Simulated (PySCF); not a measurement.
In(H)2(F)(AsH3) (AsFH₅In), SMILES [AsH3].[F][InH2] (of its parts, which are bonded in the computed structure), neutral, multiplicity 1.

The structure is a stationary point at B3LYP-D3(BJ)/def2-SVP. The structure was generated by enumeration; whether it is a known compound was not checked. The def2 effective core potentials stand for the cores of In; spin–orbit coupling is left out.

All values below come from TDA-PBE/def2-SVPD run with PySCF.

Vertical excitations. Isolated molecule, no solvent. State labels are in the subgroup Cs.

Task: List the lowest excited states. (Estimate from the structure and the level; the computed values follow.)

Result: 
| state | symmetry | energy (eV) | λ (nm) | f | main pairs |
|---|---|---|---|---|---|
| S1 | A" | 5.30 | 234 | 0.000 | HOMO→LUMO 99 % |
| S2 | A' | 5.56 | 223 | 0.066 | HOMO−1→LUMO 84 % |
| S3 | A" | 5.91 | 210 | 0.030 | HOMO→LUMO+1 83 % |
| S4 | A' | 6.03 | 206 | 0.017 | HOMO→LUMO+2 68 %, HOMO−1→LUMO+1 26 % |
| S5 | A' | 6.14 | 202 | 0.105 | HOMO−1→LUMO+1 45 %, HOMO→LUMO+2 27 %, HOMO−4→LUMO 11 % |
| S6 | A" | 6.32 | 196 | 0.000 | HOMO−3→LUMO 69 %, HOMO→LUMO+3 20 % |
| S7 | A" | 6.34 | 196 | 0.010 | HOMO→LUMO+3 74 %, HOMO−3→LUMO 20 % |
| S8 | A' | 6.37 | 195 | 0.014 | HOMO−2→LUMO 93 % |
| S9 | A" | 6.42 | 193 | 0.002 | HOMO−1→LUMO+2 80 % |
| S10 | A' | 6.52 | 190 | 0.002 | HOMO−1→LUMO+3 65 %, HOMO−1→LUMO+4 32 % |
| T1 | A" | 5.06 | 245 | 0 | HOMO→LUMO 96 % |
| T2 | A' | 5.19 | 239 | 0 | HOMO−1→LUMO 97 % |
| T3 | A" | 5.25 | 236 | 0 | HOMO→LUMO+1 86 % |
| T4 | A' | 5.53 | 224 | 0 | HOMO−1→LUMO+1 94 % |
Triplets are in the Tamm–Dancoff approximation.
